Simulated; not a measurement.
Reactions of C₂H₇NZn, SMILES `C[CH2][Zn][NH2]`.

Calculated with an electronic-structure code (gas phase, PBE0-D4/def2-TZVP geometries, no zero-point term in ΔE). CCSD(T)/CBS is the MP2 limit (def2-TZVPP, def2-QZVPP) plus CCSD(T) − MP2 in def2-TZVPP, frozen cores. This one scheme is used for every species, atoms too. No spin–orbit coupling; open shells (•) take unrestricted orbitals. Spin–orbit coupling would lower the free atoms: a little for C. Scalar relativity is left out up to krypton. Each species was taken in one conformer, which may not be the lowest.

Order these by ΔE at CCSD(T)/CBS, lowest first. (Best estimate.)
A. `C[CH2][Zn][NH2]` → `C[N](C)[ZnH]`
B. `C[CH2][Zn][NH2]` + H₂S → `[NH2][Zn][SH]` + ethane
C. `C[CH2][Zn][NH2]` → 2 C• + 7 H• + N• + Zn (atom)
D. `C[CH2][Zn][NH2]` + CH₃SH → `C[S][Zn][NH2]` + ethane
E. `C[CH2][Zn][NH2]` + H₂S → `C[CH2][Zn][SH]` + NH₃
F. `C[CH2][Zn][NH2]` + CH₄ → `C[CH2][Zn][CH3]` + NH₃
G. `C[CH2][Zn][NH2]` → `[CH2]` (triplet) + `[CH3][Zn][NH2]`
H. `C[CH2][Zn][NH2]` + H–F → `[NH2][Zn][CH2]F` + CH₄

B (-30.4 kcal/mol), D (-27.3 kcal/mol), E (-20.3 kcal/mol), F (+9.7 kcal/mol), H (+13.1 kcal/mol), A (+21.7 kcal/mol), G (+99.4 kcal/mol), C (+885.9 kcal/mol).

Largest T1 diagnostic: 0.017, for Zn (atom).

Wall times of runs on species here: PBE0-D4/def2-TZVP vibrational analysis (15 runs), 1.2 s to 7.7 min each. They ran on 2 to 4 threads of various AMD EPYC, Arm Neoverse and Intel Xeon processors (where recorded), plus one NVIDIA H100 GPU for one of the runs. Some shared hosts and GPUs; development build.
